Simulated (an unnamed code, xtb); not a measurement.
One start relaxed at several levels (xtb for GFN2-xTB, else the unnamed code in def2-TZVP; correlated levels with the program's default frozen cores; the unnamed code runs restricted): [GeH3]+ (intended: bonds Ge1–H2, Ge1–H3, Ge1–H4), every atom displaced at random, sigma 0.20 A.

```xyz
4

Ge    -0.0569    -0.2684    -0.0270
H      1.0585    -0.4697     0.3067
H     -1.0610    -0.3373     0.8236
H      0.0594     1.0752    -1.1033
```
Charge +1, spin multiplicity 1.

Bonds are judged by distance (1.2 times the sum of covalent radii, 1.32 for bridging hydrogen, 1.5 where pieces are held stiffly; atoms across a flat four-ring of two O, N, S or halogen bridges, and doubly bridged s-block atoms, are not joined).

```json
[
 {"level": "GFN2-xTB", "first stationary point": "minimum", "lowering from it (kcal/mol)": "0.0", "final structure": "same bonds", "point group": "D3h", "Ge–H bonds (Å)": "1.533", "lowest mode (cm⁻¹)": "631", "rough cost (core-s, shared machine)": "-"},
 {"level": "HF", "first stationary point": "minimum", "lowering from it (kcal/mol)": "0.0", "final structure": "same bonds", "point group": "D3h", "Ge–H bonds (Å)": "1.513", "lowest mode (cm⁻¹)": "851", "rough cost (core-s, shared machine)": "20"},
 {"level": "MP2", "first stationary point": "minimum", "lowering from it (kcal/mol)": "0.0", "final structure": "same bonds", "point group": "D3h", "Ge–H bonds (Å)": "1.510", "lowest mode (cm⁻¹)": "822", "rough cost (core-s, shared machine)": "40"},
 {"level": "CCSD(T)", "first stationary point": "minimum", "lowering from it (kcal/mol)": "0.0", "final structure": "same bonds", "point group": "D3h", "Ge–H bonds (Å)": "___", "lowest mode (cm⁻¹)": "___", "rough cost (core-s, shared machine)": "200"}
]
```

**Question.** Estimate the withheld CCSD(T) entries.

**Answer.** 
- CCSD(T), Ge–H bonds (Å): 1.519
- CCSD(T), lowest mode (cm⁻¹): 797
